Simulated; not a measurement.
`C=[C]([GaH2])[GaH][F]` + `C[SeH]` → `C[Se][GaH2]` + `C=[CH][GaH][F]` at 700 K and 1 bar (ligand exchange at a Ga–C bond).

Computed with an electronic-structure code on PBE0-D4/def2-TZVP structures; ΔE is electronic, products minus reactants. CBS: MP2 limit from def2 TZ/QZ plus the TZ coupled-cluster correction, frozen cores. For Ga, Se outer-core shells are correlated without core-valence functions, which leaves a few kJ/mol of doubt a bond. Scalar relativity is left out up to krypton. Each species was taken in one conformer, which may not be the lowest.

```tsv
species	CCSD(T)/CBS energy (Eh)	H − E (kJ/mol)	S (J/(mol·K))
`C=[C]([GaH2])[GaH][F]`	-4026.78419	227.9	516.7
`C[SeH]`	-2441.15625	157.6	325.3
`C[Se][GaH2]`	-4365.72567	197.5	427.2
`C=[CH][GaH][F]`	-2102.25716	195.1	414.9
```

H − E and S are ideal-gas, rigid-rotor, harmonic terms from PBE0-D4/def2-TZVP, for one conformer and one mirror image of each species. 1 Eh = 2625.50 kJ/mol, R = 8.31446 J/(mol·K).

Problem. By hand: ΔE, ΔH, ΔS and ΔG.

Solution. ΔE = (-4365.72567) + (-2102.25716) − (-4026.78419) − (-2441.15625) = -0.04239 Eh = -111.3 kJ/mol. Δ(H − E) = 197.5 + 195.1 − 227.9 − 157.6 = 7.1, so ΔH = -104.2 kJ/mol. ΔS = 427.2 + 414.9 − 516.7 − 325.3 = 0.1 J/(mol·K). ΔG = -104.2 − 700 × (0.1)/1000 = -104.3 kJ/mol.

Problem. By hand: the equilibrium constant, and the temperature at which ΔG would vanish if ΔH and ΔS stayed fixed.

Solution. log₁₀ K = −ΔG/(RT ln 10) = 7.8. ΔH and −TΔS have one sign here, so there is no such temperature. One of them is within its doubt of zero, so this could turn.

The number of gas molecules stays the same, so ΔS is small and ΔH decides. A doubt of 5 kJ/mol in ΔE shifts log₁₀ K by 0.4 here. Other conformers and mirror images would add mixing entropy, several J/(mol·K) or more a flexible species. Modes under 60 cm⁻¹, often nearly free rotors, make the harmonic entropy too high. These are equilibria of isolated gas molecules and say nothing of rates. Largest T1 diagnostic: 0.014 (customary marks: 0.02 for closed shells, 0.045 for open ones).

Wall times of runs on species here (6 to 10 atoms): PBE0-D4/def2-TZVP relaxation (4 runs), 9.5 to 37 s each on 2 to 4 threads, plus one NVIDIA H100 GPU for one of the runs; PBE0-D4/def2-TZVP vibrational analysis (4 runs), 43 to 91 s each on 2 to 4 threads, plus one NVIDIA H100 GPU for one of the runs. They ran on AMD EPYC 7R13 or Arm Neoverse V1 (where recorded). Some hosts and some GPUs were shared, and the program was a development build.
